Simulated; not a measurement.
Reactions of CH6BGaS, SMILES `SB[CH2][GaH2]`.

Gas-phase electronic energies from the program, PBE0-D4/def2-TZVP geometries. CBS: MP2 limit from def2 TZ/QZ plus the TZ coupled-cluster correction, frozen cores. This one scheme is used for every species, atoms too. For atomizations the MP2-based limit and the directly extrapolated one differ by several kJ/mol either way, and by 10 to 25 for some Ge, Se and Sn compounds, so smaller differences from it don't rank the levels. DFT in def2-TZVPP. B3LYP here is the variant with VWN-RPA as its local correlation; programs differ in this. No spin–orbit coupling; open shells (•) take unrestricted orbitals. Spin–orbit coupling would lower the free atoms: a little for B, C, S; clearly for Ga. def2 core potentials past Kr. For Ga, In outer-core shells are correlated without core-valence functions, so the limit isn't a true one: a few kJ/mol of doubt a bond, and 10 to 20 or more in all where bonds break to atoms. Scalar relativity is left out up to krypton. Each species was taken in one conformer, which may not be the lowest. Close contacts that the SMILES don't draw, and that count in the energies: Ga···S 2.64 Å in `SB[CH2][GaH2]`; Ga···S 2.62 Å in `S[CH2][GaH2]`.

| reaction | B3LYP-D4 (kcal/mol) | MP2/CBS(def2) (kcal/mol) | CCSD(T)/CBS(def2) (kcal/mol) |
| --- | --- | --- | --- |
| `SB[CH2][GaH2]` + H₂S → `S[CH2][GaH2]` + `BS` | 17.9 | 20.1 | 19.2 |
| `SB[CH2][GaH2]` + CH₃SH → `C[S][GaH2]` + `CBS` | -21.4 | -17.8 | -18.5 |
| `SB[CH2][GaH2]` + `C=S` → `S=CBS` + `[CH3][GaH2]` | 2.2 | 5.4 | 5.1 |
| `SB[CH2][GaH2]` + `C=CNC` → `C=C[NH][GaH2]` + `CCBS` | -16.4 | -14.6 | -15.2 |
| `SB[CH2][GaH2]` + `O[SiH3]` → `[SiH3]OBS` + `[CH3][GaH2]` | -22.3 | -17.2 | -18.6 |
| `SB[CH2][GaH2]` → B• + C• + Ga• + 6 H• + S• | 769.4 | 780.3 | 773.0 |
| `SB[CH2][GaH2]` + `[NH2][In]([NH2])[OH]` → `[NH2][In]([OH])[BH]S` + `N[CH2][GaH2]` | 28.3 | 34.7 | 32.0 |
| `SB[CH2][GaH2]` + H₂O → `[OH][GaH2]` + `CBS` | -14.4 | -9.2 | -10.4 |
| `SB[CH2][GaH2]` + `CB[SiH3]` → `C[B]([SiH3])[GaH2]` + `CBS` | 3.9 | 9.1 | 6.9 |
| `SB[CH2][GaH2]` + H₂ → `B[CH2][GaH2]` + H₂S | 16.9 | 21.6 | 19.0 |

Largest T1 diagnostic: 0.017, for `S=CBS`.

Wall times of runs on species here (2 to 12 atoms): PBE0-D4/def2-TZVPP single point (24 runs), 0.05 to 11 s each on 2 to 4 threads; B3LYP-D4/def2-TZVPP single point (24 runs), 0.1 to 17 s each on 2 to 4 threads; PBE0-D4/def2-TZVP relaxation (24 runs), 0.15 s to 1.9 min each on 2 to 4 threads; CCSD(T)/def2-TZVPP single point (24 runs), 0.1 s to 5.4 min each on 2 to 4 threads, plus one NVIDIA H100 GPU for 3 of the runs; PBE0-D4/def2-TZVP vibrational analysis (22 runs), 0.15 s to 7.2 min each on 2 to 4 threads. They ran on various AMD EPYC, Arm Neoverse and Intel Xeon processors (where recorded). Some hosts and some GPUs were shared with other jobs. The program was a development build.
